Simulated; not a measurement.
Cr(C6H5SMe)(CO)3 (C₁₀H₈CrO₃S). Charge 0, multiplicity 1. Geometry PBE-D4/def2-SVP.

Cartesian coordinates in Å:
```
Cr 0.347 -0.071 -0.988
C -0.386 -0.596 1.072
S 0.411 -0.656 2.649
C 0.581 1.096 3.095
C -0.297 -1.781 0.274
C -0.950 -1.835 -0.988
C -1.711 -0.734 -1.469
C -1.746 0.458 -0.694
C -1.110 0.532 0.578
H 1.161 1.100 4.037
H -0.398 1.578 3.282
H 1.153 1.645 2.321
H 0.313 -2.626 0.621
H -0.843 -2.737 -1.608
H -2.189 -0.773 -2.456
H -2.268 1.346 -1.082
H -1.151 1.467 1.149
C 0.478 1.462 -1.972
O 0.549 2.445 -2.602
C 1.309 -0.915 -2.294
O 1.915 -1.462 -3.131
C 1.920 0.380 -0.172
O 2.909 0.678 0.376
```

Single mean-field runs in def2-TZVP are fitted with def2-universal-jkfit. The restricted singlet is unstable towards broken spin symmetry in Hartree–Fock (as tested in another run); at LDA (SPW92)/def2-TZVP, PBE-D4/def2-TZVP, r2SCAN-D4/def2-TZVP, r2SCANh-D4/def2-TZVP and others this wasn't settled.

Estimate the orbital energies around the gap (eV) with LDA (SPW92)/def2-TZVP, PBE-D4/def2-TZVP, r2SCAN-D4/def2-TZVP, r2SCANh-D4/def2-TZVP, PBE0-D4/def2-TZVP.


```csv
orbital,LDA (SPW92)/def2-TZVP,PBE-D4/def2-TZVP,r2SCAN-D4/def2-TZVP,r2SCANh-D4/def2-TZVP,PBE0-D4/def2-TZVP
HOMO−13,-10.40,-10.18,-10.58,-11.22,-11.88
HOMO−12,-10.23,-9.97,-10.35,-10.99,-11.69
HOMO−11,-9.86,-9.70,-10.08,-10.64,-11.24
HOMO−10,-9.71,-9.51,-9.91,-10.50,-11.13
HOMO−9,-9.68,-9.48,-9.87,-10.46,-11.07
HOMO−8,-9.60,-9.43,-9.82,-10.40,-11.00
HOMO−7,-9.42,-9.30,-9.65,-10.19,-10.77
HOMO−6,-8.72,-8.54,-8.84,-9.32,-9.83
HOMO−5,-8.58,-8.40,-8.68,-9.13,-9.62
HOMO−4,-8.42,-8.19,-8.44,-8.86,-9.31
HOMO−3,-6.20,-6.04,-6.27,-6.68,-7.15
HOMO−2,-5.56,-5.30,-5.42,-5.84,-6.38
HOMO−1,-5.45,-5.21,-5.38,-5.78,-6.24
HOMO,-5.43,-5.18,-5.30,-5.69,-6.15
LUMO,-2.31,-2.05,-1.93,-1.61,-1.19
LUMO+1,-2.27,-2.03,-1.91,-1.59,-1.18
LUMO+2,-1.70,-1.39,-1.15,-0.67,-0.13
LUMO+3,-1.58,-1.28,-1.02,-0.53,-0.08
LUMO+4,-1.25,-1.02,-0.81,-0.45,0.00
LUMO+5,-0.94,-0.71,-0.43,-0.06,0.28
```

Cost: 5 timed runs behind this (inputs of 23 atoms) took 2.5 to 4.4 s of wall time each (median 3.1 s), on one NVIDIA H100 GPU, with 2 threads of AMD EPYC 7R13. Of these: PBE0-D4/def2-TZVP single point, 2.5 s; PBE-D4/def2-TZVP single point, 3.1 s; r2SCAN-D4/def2-TZVP single point, 4.1 s; r2SCANh-D4/def2-TZVP single point, 4.4 s. Launch command: `dft run in.yaml --threads 2 --pin off --events-out ev --progress --plain --max-ram 22528MiB --backend cuda --devices 0, --max-vram 18GiB`. The times give a sense of scale, and aren't a controlled comparison. The hosts and some GPUs were shared, so the times are rough. The program was a development build.
